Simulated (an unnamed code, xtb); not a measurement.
## Isomers of C5H5FOSi in order of energy

8 gas-phase structures of C5H5FOSi, from a drawn sample of its isomers (lower ones may exist). Each was relaxed with GFN2-xTB; where two conformers were screened, the lower at r2SCAN-D4/def2-SVP is listed:

A. `O=CC1=C(F)C=C[SiH2]1`, a singlet
B. `O=CC1=C[Si@@H](F)C=C1`, a singlet
C. `O=CC1=C[SiH2]C=C1F`, a singlet
D. `O=CC1=CC=C[Si@@H]1F`, a singlet
E. `O=C[Si]1(F)C=CC=C1`, a singlet
F. `O=CC1=C(F)[SiH2]C=C1`, a singlet
G. `O=CC1=CC(F)=C[SiH2]1`, a singlet
H. `O=CC1=CC=C(F)[SiH2]1`, a singlet

Question: Estimate their order in r2SCAN-D4/def2-SVP energy at these geometries, lowest first.

Answer: Calculated order at r2SCAN-D4/def2-SVP: D (0.0), B (1.3), E (11.6), A (36.3), G (37.1), H (41.5), C (41.7), F (44.8) kcal/mol. Less than 1 kcal/mol parts A and G; H and C, so the order within those pairs means little.

Energies above the lowest of each column, in kcal/mol; the last columns are at B3LYP/def2-SVP geometries and were run for some of them only (a dash: not run or not comparable):

```csv
structure,GFN2-xTB,HF/STO-3G,r2SCAN-D4/def2-SVP,B3LYP/def2-SVP,CCSD(T)/def2-SVP + ΔMP2/def2-TZVPP
D,0.0,0.3,0.0,0.0,0.0
B,3.2,0.0,1.3,1.3,0.1
E,24.6,1.2,11.6,10.8,8.3
A,32.5,9.5,36.3,–,–
G,32.9,10.7,37.1,–,–
H,34.1,12.2,41.5,–,–
C,36.9,10.4,41.7,–,–
F,38.3,11.6,44.8,–,–
```

CCSD(T)/def2-SVP + ΔMP2/def2-TZVPP has B and D within 1 kcal/mol of each other at the bottom, and every level picks one of them. Flexible structures stand in one conformer each, not always the lowest. Frequencies (GFN2-xTB) were run for B, D, E alone. ΔMP2 is the change of the MP2 energy from the smaller to the larger basis.

Over these structures GFN2-xTB departs from r2SCAN-D4/def2-SVP by 4.8 kcal/mol on average once a common shift is removed. The r2SCAN-D4/def2-SVP energy: about 3.8 s on a shared host (unnamed code, xtb 6.7.1).

Hardware used for the timed runs behind this: 2 threads of Intel Xeon Platinum 8259CL (Skylake/Cascade Lake). The machines were shared with other jobs.
